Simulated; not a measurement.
All-electron atom: the americium ion Am0.5+ in [Hg] 5f(up 3.5, down 3.5) 7s2 6p(up 3, down 2.5) (fractional occupations, a model configuration).

All-electron calculation, scalar-relativistic Kohn-Sham, r2SCAN, spin-polarised, spherical densities, finite nucleus; meta-GGA in the generalised Kohn-Sham scheme; Fermi nuclear charge, rms radius 5.9048 fm. Program: a radial shooting solver on a logarithmic mesh with Libxc functionals.

Energy parts (hartree):
| part | energy |
|---|---|
| total | -30369.1705 |
| kinetic | 36163.6428 |
| electron-nucleus | -77272.5283 |
| Hartree | 11240.0025 |
| exchange-correlation | -500.2875 |

Orbitals (lengths in bohr, moments of r in powers of bohr; <r^-3> diverges for s and p1/2; r(max) is where P^2 peaks):
| orbital | occ. | eigenvalue (hartree) | <1/r> | r(max) | <r^-3> |
|---|---|---|---|---|---|
| 1s up | 1 | -4613.636 | 130.0 | 0.007661 | - |
| 1s down | 1 | -4613.635 | 130.0 | 0.007661 | - |
| 2s up | 1 | -874.9157 | 30.69 | 0.04594 | - |
| 2s down | 1 | -874.9154 | 30.69 | 0.04594 | - |
| 2p up | 3 | -718.8468 | 25.17 | 0.03961 | 54530 |
| 2p down | 3 | -718.8461 | 25.17 | 0.03961 | 54530 |
| 3s up | 1 | -223.8718 | 11.29 | 0.1302 | - |
| 3s down | 1 | -223.8715 | 11.29 | 0.1302 | - |
| 3p up | 3 | -180.7329 | 9.747 | 0.1338 | 13420 |
| 3p down | 3 | -180.7325 | 9.747 | 0.1338 | 13420 |
| 3d up | 5 | -144.9508 | 8.998 | 0.1097 | 1443 |
| 3d down | 5 | -144.9503 | 8.998 | 0.1097 | 1443 |
| 4s up | 1 | -58.54024 | 4.931 | 0.2896 | - |
| 4s down | 1 | -58.53923 | 4.931 | 0.2896 | - |
| 4p up | 3 | -44.41878 | 4.310 | 0.3108 | 3591 |
| 4p down | 3 | -44.41779 | 4.310 | 0.3108 | 3590 |
| 4d up | 5 | -30.74184 | 3.890 | 0.3136 | 354.7 |
| 4d down | 5 | -30.74071 | 3.890 | 0.3136 | 354.7 |
| 4f up | 7 | -16.50431 | 3.547 | 0.2714 | 80.19 |
| 4f down | 7 | -16.50317 | 3.547 | 0.2714 | 80.20 |
| 5s up | 1 | -13.31379 | 2.237 | 0.5980 | - |
| 5s down | 1 | -13.31100 | 2.237 | 0.5981 | - |
| 5p up | 3 | -8.89574 | 1.925 | 0.6648 | 869.6 |
| 5p down | 3 | -8.89394 | 1.925 | 0.6649 | 869.3 |
| 5d up | 5 | -4.34984 | 1.608 | 0.7463 | 71.29 |
| 5d down | 5 | -4.34757 | 1.608 | 0.7463 | 71.32 |
| 5f up | 3.5 | -0.26798 | 1.024 | 0.9552 | 7.366 |
| 5f down | 3.5 | -0.25976 | 1.027 | 0.9535 | 7.410 |
| 6s up | 1 | -2.09611 | 0.9502 | 1.270 | - |
| 6s down | 1 | -2.07739 | 0.9525 | 1.268 | - |
| 6p up | 3 | -1.04932 | 0.7479 | 1.524 | 135.3 |
| 6p down | 2.5 | -1.02897 | 0.7471 | 1.523 | 135.2 |
| 7s up | 1 | -0.25833 | 0.3270 | 3.328 | - |
| 7s down | 1 | -0.25776 | 0.3254 | 3.336 | - |

The highest occupied level is 7s down at -7.014 eV. Summed over all electrons, <r^2> = 87.34 bohr^2, which gives a Langevin (diamagnetic) susceptibility term of -69.2 x 10^-6 cm^3/mol. The density falls to 0.001 e/bohr^3 at r = 5.06 bohr. The spin density at the nucleus is -5.51 e/bohr^3 (1s -1.32, 2s 0.66, 3s 1.02, 4s 0.75, 5s 2.80, 6s -13.47, 7s 4.05). Spin moment in Bohr magnetons: 0.5.

Run on one thread of a shared host, so times are rough (Arm Neoverse V2): 0.3 s of CPU time, 0.3 s wall, 12 iterations on 2440 mesh points.
